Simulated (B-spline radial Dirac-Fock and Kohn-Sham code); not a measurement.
Calculated with an atomic code on a B-spline grid, using Dirac-Fock ΔSCF + Breit + QED. Free atoms and ions in their tabulated ground configurations, energies from the vacuum level.

**Question.** Order these levels by binding energy, lowest first.
A. Pa⁵⁺ 6p1/2
B. Lr⁶⁺ 5f
C. Kr⁴⁺ 3d3/2
D. Rf⁴⁺ 6s
E. Pm⁵⁺ 4f
F. Ba⁵⁺ 5s

**Answer.** E (74.80 eV), A (82.85 eV), F (89.43 eV), B (101.4 eV), D (127.0 eV), C (153.2 eV).
